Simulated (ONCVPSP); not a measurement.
## francium: ONCV pseudisation with PBE, scalar-relativistic reference atom.

The input file (ONCVPSP 4.0.1):

```
# ATOM AND REFERENCE CONFIGURATION
# atsym  z   nc   nv     iexc    psfile
  Fr 87.00   15    1        4      upf
#
#   n    l    f
    1    0    2.00
    2    0    2.00
    2    1    6.00
    3    0    2.00
    3    1    6.00
    3    2   10.00
    4    0    2.00
    4    1    6.00
    4    2   10.00
    4    3   14.00
    5    0    2.00
    5    1    6.00
    5    2   10.00
    6    0    2.00
    6    1    6.00
    7    0    1.00
#
# PSEUDOPOTENTIAL AND OPTIMIZATION
# lmax
    2
#
#   l,   rc,      ep,       ncon, nbas, qcut
    0    4.00    0.00    4    8    1.60
    1    4.30    0.31    3    6    1.70
    2    3.15    0.20    4    7    3.60
#
# LOCAL POTENTIAL
# lloc, lpopt,  rc(5),   dvloc0
    4    3    2.05    6.00
#
# VANDERBILT-KLEINMAN-BYLANDER PROJECTORs
# l, nproj, debl
    0    3    0.50
    1    2    3.20
    2    1    0.90
#
# MODEL CORE CHARGE
# icmod, fcfact, rcfact
    3    1.50    1.55
#
# LOG DERIVATIVE ANALYSIS
# epsh1, epsh2, depsh
   -2.00    5.00    0.02
#
# OUTPUT GRID
# rlmax, drl
    6.00    0.01
#
# TEST CONFIGURATIONS
# ncnf
    2
# nvcnf
#   n    l    f
    1
    7    0    0.50
#
    2
    7    0    0.00
    7    1    1.00
#
```

Command:

```bash
oncvpsp.x < Fr.dat > Fr.out
```

The program printed (shortened: citation, most of the input echo, consistency checks and plot data are left out):

```
[... start of the log left out ...]
    4    1    6.00    -3.0945180E+01
    4    2   10.00    -2.0409460E+01
    4    3   14.00    -8.9731875E+00
    5    0    2.00    -8.1504675E+00
    5    1    6.00    -5.2751474E+00
    5    2   10.00    -2.1175010E+00
    6    0    2.00    -1.0457281E+00
    6    1    6.00    -4.4863360E-01
    7    0    1.00    -7.9727382E-02

Reference configufation results
  iterations    25
  all-electron total energy (Ha)   -2.42585996D+04

Begin loop to  construct optimized pseudo wave functions
and semi-local pseudopoentials for all angular momenta

   Wellstate for l =  0  n =  8
     eigenvalue =   0.4203
     asymptotic potential =   0.9203
     half-point radius =  6.9047

   Wellstate for l =  0  n =  9
     eigenvalue =   0.9203
     asymptotic potential =   1.4203
     half-point radius =  7.4020

Calculating optimized projector #   1

 for l=   0

    Fraction of norm inside rc  0.226827
    Optimizing pswf for qcut=   1.60 a_B^-1,  ecut=   1.28 Ha
    Residual kinetic energy error=  1.57D-04 Ha
 ERROR pspot:  first pseudo wave function has node,          program will stop
 ERROR pspot: try changing psp parameters for this l
```

The run stopped because the optimised pseudo-wave of the first projector has a node, so the radial equation cannot be inverted for a potential.

The run took about 0.59 s on one core of a shared server CPU.
